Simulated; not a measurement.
C2H4F2OSi, SMILES `F[SiH2]C1(F)CO1` from Hartree–Fock to CCSD(T)

```xyz
10

F    -2.022   -0.414   -0.736
Si   -1.314    0.585    0.290
C     0.505    0.093    0.336
F     1.268    1.007    1.011
C     1.196   -0.725   -0.657
O     0.822   -1.226    0.629
H    -1.451    1.968   -0.217
H    -1.924    0.420    1.628
H     2.261   -0.555   -0.785
H     0.659   -1.151   -1.500
```

Charge 0, multiplicity 1. The geometry is a stationary point of PBE0-D4/def2-TZVP. It is one conformer, not always the lowest. Frozen core, restricted reference. CBS rows extrapolate triple and quadruple zeta; past MP2 they add the triple-zeta difference.

```tsv
basis	HF (Eh)	MP2 corr.	CCSD corr.	(T)	CCSD(T) total
def2-SVP	?	-0.91039	?	-0.02356	?
def2-TZVPP	-640.91241	-1.17267	-1.19796	-0.04369	-642.15406
def2-QZVPP	-640.93772	-1.27066	–	–	–
CBS(def2)	?	-1.34324	?	as TZ	?
```

Task: Fill in the withheld values. (Estimate.)

Result: The calculation gave: def2-SVP HF (Eh): -640.36711; def2-SVP CCSD corr.: -0.94751; def2-SVP CCSD(T) total: -641.33818; CBS(def2) HF (Eh): -640.94121; CBS(def2) CCSD corr.: -1.36853; CBS(def2) CCSD(T) total: -642.35343.

Wall times of runs on this molecule (10 atoms): PBE0-D4/def2-SVP single point, 0.8 s; CCSD(T)/def2-SVP single point, 4.4 s; PBE0-D4/def2-TZVP relaxation, 21 s; PBE0-D4/def2-TZVP vibrational analysis, 1.7 min. They ran on 4 threads of Intel Xeon Platinum 8559C. The hosts were shared with other jobs. The program was a development build.
